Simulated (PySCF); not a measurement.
Compound: GeH5P.
SMILES: `[PH2][GeH3]`

The closed-shell ground state was solved at several levels (PySCF, density fitting, gas phase). Isolated species at its PBE0-D3(BJ)/def2-SVP geometry, gas phase. Relativistic effects, spin–orbit coupling among them, are left out although an element past zinc is present.

```csv
level,basis functions,total energy (Eh),HOMO (eV),LUMO (eV),gap (eV),dipole (D)
PBE0/def2-SVP,75,-2420.5861,-7.51,0.52,8.03,0.86
PBE0/cc-pVDZ,70,-2420.9229,-7.49,0.39,7.88,0.80
PBE/pcSseg-2,176,-2420.9345,-6.49,-0.94,5.55,0.70
PBE0/def2-SVPD,102,-2420.5908,-7.55,-0.17,7.38,0.69
BHandHLYP/pcSseg-2,176,-2421.3803,-8.52,0.67,9.19,0.69
PBE0/aug-cc-pVTZ,224,-2421.0103,-7.57,-0.41,7.16,0.69
```

(1) What might CAM-B3LYP/pcSseg-2 (176 basis functions) give for the same quantities?

(2) Over all these levels, which gives the widest orbital gap and which the narrowest?

(3) How much does the basis alone move the frontier levels among the 4 PBE0 rows?

(4) How far do the dipole and the HOMO energy spread over the levels?

Results:

(1) Total energy -2421.5429 Eh, HOMO -8.82 eV, LUMO 0.77 eV, gap 9.59 eV, dipole 0.71 D.

(2) CAM-B3LYP/pcSseg-2 (range-separated hybrid) has the widest, 9.59 eV, and PBE/pcSseg-2 (GGA) the narrowest, 5.55 eV. The two share the basis. From the narrowest to the widest the HOMO moves by -2.33 eV and the LUMO by +1.71 eV.

(3) The HOMO by 0.08 eV and the LUMO by 0.93 eV. By rising basis size (HOMO, LUMO in eV): cc-pVDZ -7.49, 0.39; def2-SVP -7.51, 0.52; def2-SVPD -7.55, -0.17; aug-cc-pVTZ -7.57, -0.41.

(4) The dipole runs from 0.69 to 0.86 D (mean 0.73 D) and the HOMO from -8.82 to -6.49 eV.

Wall-clock times with 7 atoms in the input: TDDFT PBE0/def2-SVP, 3.7 s; PBE0/cc-pVDZ NMR shielding, 4.1 s; BHandHLYP/pcSseg-2 NMR shielding, 9.9 s; TDDFT PBE0/def2-SVPD, 10 s; CAM-B3LYP/pcSseg-2 NMR shielding, 14 s; PBE/pcSseg-2 NMR shielding, 14 s; TDDFT PBE0/aug-cc-pVTZ, 19 s. They ran on one thread of Arm Neoverse V1 or Arm Neoverse V2. The times give a sense of scale, and aren't a controlled comparison. The hosts were shared with other jobs.
